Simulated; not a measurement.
Reactions of C$_{3}$H$_{6}$OSi, SMILES `OC#CC[SiH3]`.

Isolated molecules relaxed with PBE0-D4/def2-TZVP; ΔE leaves out vibrations. CBS: MP2 limit from def2 TZ/QZ plus the TZ coupled-cluster correction, frozen cores. This one scheme is used for every species. def2 core potentials past Kr. For Ga, Hf outer-core shells are correlated without core-valence functions, which leaves a few kJ/mol of doubt a bond. Scalar relativity is left out up to krypton. One conformer a species, not always the lowest.

(1) Order these by ΔE at CCSD(T)/CBS, lowest first. (An estimate is asked.)
A. `OC#CC[SiH3]` + `[AlH2][O]C[SiH3]` → `[AlH2][O]C[SiH2][SiH3]` + `CC#CO`
B. `OC#CC[SiH3]` + H₂O → `OC#CO` + `C[SiH3]`
C. `OC#CC[SiH3]` + `OBCl` → `[SiH3]OBCl` + `CC#CO`
D. `OC#CC[SiH3]` + `CN[SiH2]Cl` → `CN([SiH3])[SiH2]Cl` + `CC#CO`
E. `OC#CC[SiH3]` → `C#COC[SiH3]`
F. `OC#CC[SiH3]` + `[OH][Hf]([Cl])([Cl])[Cl]` → `[SiH3][O][Hf]([Cl])([Cl])[Cl]` + `CC#CO`
G. `OC#CC[SiH3]` + `[GaH3]` → `[SiH3][CH2][GaH2]` + `C#CO`

Largest T1 diagnostic: 0.014, for `[OH][Hf]([Cl])([Cl])[Cl]`.

## Answers

(1) F (-1.20 eV), C (-0.93 eV), D (-0.59 eV), G (-0.41 eV), A (-0.06 eV), E (+0.75 eV), B (+0.95 eV).

Wall times of runs on species here: PBE0-D4/def2-TZVP vibrational analysis (16 runs), 0.8 s to 3.6 min each. They ran on 2 to 4 threads of various AMD EPYC, Arm Neoverse and Intel Xeon processors (where recorded), plus one NVIDIA H100 GPU for one of the runs. Some shared hosts and GPUs; development build.
